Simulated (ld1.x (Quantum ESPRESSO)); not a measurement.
Reading a pseudo-wave (curium)

Columns: radius, all-electron u(r) and pseudo u(r) of the 6s shell (level -62.57 eV) of curium in the configuration [Xe] 4f14 5d10 5f7 6s2 6p6 6d1 7s1 7p0; PBEsol, scalar-relativistic, RRKJ scheme, ld1.x (Quantum ESPRESSO) 7.5.

```csv
r (bohr),all-electron,pseudo
0.190,-0.2843,-0.0504
0.380,0.2687,-0.1313
0.570,0.5017,-0.2830
0.760,-0.1765,-0.5358
0.950,-0.7722,-0.8358
1.140,-1.0260,-1.0276
1.330,-1.0270,-1.0269
1.520,-0.9009,-0.9009
1.710,-0.7337,-0.7337
1.900,-0.5703,-0.5703
2.090,-0.4296,-0.4296
2.280,-0.3166,-0.3166
2.470,-0.2297,-0.2297
2.660,-0.1647,-0.1647
2.850,-0.1170,-0.1170
3.040,-0.0825,-0.0825
3.230,-0.0579,-0.0579
3.420,-0.0404,-0.0404
3.610,-0.0281,-0.0281
3.800,-0.0195,-0.0195
3.990,-0.0135,-0.0135
4.180,-0.0093,-0.0093
4.370,-0.0064,-0.0064
4.560,-0.0044,-0.0044
4.750,-0.0030,-0.0030
4.940,-0.0020,-0.0020
```

(1) How many radial nodes do the two functions have?

(2) At about which radius was the pseudo-wave matched?

(3) Is the pseudo-wave norm-conserving?

Answers

(1) The all-electron 6s function has n − l − 1 = 5 (the table is too coarse to show those close to the nucleus); the pseudo-wave has 0, since the states of the same l below it are removed with the core.

(2) 1.45 bohr, where the columns begin to agree (steps of 0.19 bohr).

(3) Yes: the RRKJ scheme keeps the norm inside the radius equal to the all-electron one, which fixes the energy derivative of the logarithmic derivative at the level.

Timing: the calculation behind this took 6.7 s of wall time on one thread (processor not recorded).
